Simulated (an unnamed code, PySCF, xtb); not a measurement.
Isomers of C3H4S3. Gas-phase values, no solvent. One relaxed conformer stands for each flexible species; it need not be the lowest. Strings in code marks are SMILES.

Quantity: electronic energy of isomers of C3H4S3 relative to `SC1=CCSS1` (H–S–C–S torsion 48°), in kcal/mol. The restricted reference of `SC1=CS[C@@H]1S`, `S=C(S)/C=C/S`, `C1=CSSCS1`, `S=C1C[C@@H](S)S1`, `S=C1CS[C@@H]1S`, `S=CC(=S)CS` and `SC1=CCSS1` is unstable towards unrestricted orbitals.

Level 1: frozen-core CCSD(T)/cc-pVTZ // PBE-D3(BJ)/def2-TZVP (unnamed code)
Level 2: PBE-D3(BJ)/def2-TZVP (PySCF)
Level 3: HF/cc-pVTZ // PBE-D3(BJ)/def2-TZVP (unnamed code)
Level 4: GFN2-xTB (xtb)

```tsv
species	level 1	level 2	level 3	level 4
`S=CC(=S)CS`	13.8	17.9	16.3	27.9
`SSC1=C[C@@H]1S`	45.8	42.6	43.7	44.9
`SC1=CS[C@@H]1S` (H–S–C–C torsion -7°, S–C–S–H torsion -61°)	19.3	20.2	20.9	25.8
`SSC1=C(S)C1`	44.1	39.5	42.4	42.6
`S=C1CS[C@@H]1S` (S–C–S–H torsion 87°)	15.0	16.7	17.4	22.8
`SC=C1SCS1` (H–S–C–C torsion 99°)	12.9	11.7	12.7	21.7
`C#C[C@@H](S)SS`	33.6	37.2	29.9	35.8
`S=C=CC(S)S`	23.6	24.9	22.9	34.2
`S=C(S)/C=C/S`	7.28	5.89	6.45	18.0
`C=CC1SSS1` (C–C–C–S torsion 125°)	17.5	19.4	16.6	10.4
`C1=CSSCS1`	0.10	-2.95	0.96	3.22
`S=C1C[C@@H](S)S1` (S–C–S–H torsion 58°)	4.95	4.28	6.58	13.2
```
